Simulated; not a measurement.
Reactions of C3H6ClFSi (`CC(Cl)=C(F)[SiH3]`).

Isolated molecules relaxed with PBE0-D4/def2-TZVP; ΔE leaves out vibrations. CCSD(T)/CBS adds triple-zeta CCSD(T) − MP2 to the extrapolated MP2 energy (def2 sets, frozen cores). This one scheme is used for every species. Double bonds are as drawn, so ΔE can hold a change between cis and trans. Functionals use def2-TZVPP. For Ga, Ge outer-core shells are correlated without core-valence functions, which leaves a few kJ/mol of doubt a bond. Scalar relativity is left out up to krypton. One conformer a species, not always the lowest.

```
                                                                            reaction  CCSD(T)/CBS(def2) (kcal/mol)
    `C/C(Cl)=C(\F)[SiH3]` + `[NH2][GaH][OH]` → `[NH2][GaH][O][SiH3]` + `C/C(Cl)=C/F`                         -25.7
           `C/C(Cl)=C(\F)[SiH3]` + `CN[SiH2]F` → `CN([SiH3])[SiH2]F` + `C/C(Cl)=C/F`                         -12.8
     `C/C(Cl)=C(\F)[SiH3]` + `O[Si]1(Cl)CO1` → `[SiH3]O[Si]1(Cl)CO1` + `C/C(Cl)=C/F`                         -25.2
                   `C/C(Cl)=C(\F)[SiH3]` + `OC(F)F` → `FC(F)O[SiH3]` + `C/C(Cl)=C/F`                             ?
`C/C(Cl)=C(\F)[SiH3]` + `[OH][GeH2][SiH3]` → `[SiH3][O][GeH2][SiH3]` + `C/C(Cl)=C/F`                         -25.4
     `C/C(Cl)=C(\F)[SiH3]` + `CNC(N)[SiH3]` → `NC([SiH3])N[SiH3]` + `C/C(F)=C(/C)Cl`                             ?
                       `C/C(Cl)=C(\F)[SiH3]` + `NCCO` → `OCCN[SiH3]` + `C/C(Cl)=C/F`                         -11.2
```

(1) Fill in the missing values. (Best estimate.)

Largest T1 diagnostic: 0.014, for `[NH2][GaH][OH]`.

## Answers

(1) The program gave: `C/C(Cl)=C(\F)[SiH3]` + `OC(F)F` → `FC(F)O[SiH3]` + `C/C(Cl)=C/F`: -19.7 kcal/mol; `C/C(Cl)=C(\F)[SiH3]` + `CNC(N)[SiH3]` → `NC([SiH3])N[SiH3]` + `C/C(F)=C(/C)Cl`: -22.8 kcal/mol.

Wall-clock times of runs on species here (6 to 15 atoms): PBE0-D4/def2-TZVPP single point (17 runs), 1.4 to 8 s each on 2 to 4 threads, plus one NVIDIA H100 GPU for 2 of the runs; PBE0-D4/def2-TZVP vibrational analysis (9 runs), 39 s to 4.9 min each on 2 to 4 threads. They ran on various AMD EPYC, Arm Neoverse and Intel Xeon processors (where recorded). Some hosts and some GPUs were shared, so the times are rough. The program was a development build.
